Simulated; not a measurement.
H9NSi2Sn, SMILES `N[SiH]([SiH3])[SnH3]`. The species carries charge 0 and has multiplicity 1. Sn: def2 effective core potential.

Z-matrix (Å, degrees):
```
Si
Si 1 2.350
Sn 1 2.568 2 109.3
N 1 1.732 2 115.9 3 -121.7
H 1 1.491 2 107.6 3 118.3
H 2 1.490 1 110.7 3 -61.1
H 2 1.490 1 110.0 3 58.5
H 2 1.491 1 111.5 3 178.1
H 3 1.712 1 109.7 2 -79.2
H 3 1.708 1 112.2 2 161.2
H 3 1.709 1 111.4 2 39.7
H 4 1.008 1 119.0 2 70.7
H 4 1.009 1 119.0 2 -69.0
```

Task: What are the harmonic wavenumbers in cm⁻¹ at PBE0-D4/def2-TZVP (finite differences of forces, unscaled)? (An estimate is asked.)

Result: Computed: 50, 73, 97, 130, 151, 180, 283, 351, 368, 410, 439, 498, 512, 645, 686, 730, 732, 764, 834, 877, 906, 933, 941, 1583, 1920, 1932, 1935, 2190, 2199, 2208, 2213, 3588, 3681.

Task: Is this a minimum?

Result: Yes, all 33 modes are real.

Task: Give the ideal-gas thermochemistry at 298.15 K and 1 bar (rigid rotor, harmonic oscillator; point group C1, symmetry number 1).

Result: Zero-point energy 209.6 kJ/mol; H(298) − E = 238.6 kJ/mol; entropy 419.8 J/(mol·K), of which translation 174.8, rotation 122.2, vibration 122.7; G(298) − E = 113.4 kJ/mol. Modes under 100 cm⁻¹ are hindered rotations or soft bends, so the harmonic entropy is rough.

Wall times of runs on this molecule (13 atoms): PBE0-D4/def2-TZVP relaxation, 46 s; PBE0-D4/def2-TZVP vibrational analysis, 2 min. They ran on 4 threads of Intel Xeon 6975P-C. The hosts were shared, so the times are rough. The program was a development build.
